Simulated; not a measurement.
Abridged output of a molecular run:

```
Functional definition: HF
1094 factors; integrals over basis functions are off by at most 1.2e-3 eV
mean field evaluation 1: about -16819.2498 eV, gradient 4.3e1 eV
mean field evaluation 2: about -16819.2605 eV, gradient 4.3e1 eV
mean field evaluation 4: about -16823.6153 eV, gradient 3.4e0 eV
mean field evaluation 8: about -16823.6711 eV, gradient 7.4e-4 eV
mean field -16823.67111558 eV, -618.2585100038 hartree, gradient 3.5e-6 eV, S^2 0.000000; 0 other end points of the search recorded, 0 dependent functions left out
11 core orbitals not correlated: weight in the atoms' cores, before any rotation towards them, 1.000 or more for the frozen orbitals, at most 0.000 for the correlated occupied ones
reference -16823.67111558 eV, -618.2585100038 hartree; 17, 17 occupied and 74, 74 virtual orbitals, 1094 factors
second order -14.77492581 eV of doubles, -0.00000000 eV of singles
cycle   1  -15.41924696 eV  change   -6.4e-1 eV  update   1.1e-1
cycle   2  -15.88539858 eV  change   -4.7e-1 eV  update   3.5e-2
cycle   3  -16.01696066 eV  change   -1.3e-1 eV  update   2.0e-2
cycle   4  -16.01635927 eV  change    6.0e-4 eV  update   4.9e-3
cycle   5  -16.01408358 eV  change    2.3e-3 eV  update   2.2e-3
cycle   6  -16.01424266 eV  change   -1.6e-4 eV  update   7.6e-4
cycle   7  -16.01406044 eV  change    1.8e-4 eV  update   3.0e-4
cycle   8  -16.01400498 eV  change    5.5e-5 eV  update   1.1e-4
cycle   9  -16.01403126 eV  change   -2.6e-5 eV  update   4.4e-5
cycle  10  -16.01403747 eV  change   -6.2e-6 eV  update   1.6e-5
perturbative correction -0.50093383 eV, -0.0184089786 hartree
Total energy: -16840.18608688 eV, -618.8654240046 hartree
```

Its atoms:

```xyz
10

O     0.4099   -1.9629    1.5767
Sn   -0.5200   -1.0941    0.0684
C     0.8066    0.4154   -0.8589
Si   -0.5998    1.3756   -0.0811
H     0.1789   -1.5614    2.4170
H    -1.0550   -2.3418   -0.9470
H     0.8819    0.4192   -1.9443
H     1.7823    0.5162   -0.3862
H    -0.3056    2.1868    1.1262
H    -1.5793    2.0470   -0.9709
```

Q: Which basis set was used?
A. def2-SVPD
B. cc-pV(Q+d)Z
C. cc-pV(T+d)Z
D. def2-SVP

A: D. It gives 102 functions.

Q: Write the keys of the input that set method, charge and spin (a neutral closed shell needs none for the last two).

A: 
```yaml
correlation: {method: ccsd_t}
```

Wall time of a run on this molecule (10 atoms): CCSD(T)/def2-SVP single point, 5.5 s. It ran on 4 threads of Arm Neoverse V1. The host was shared with other jobs. The program was a development build.
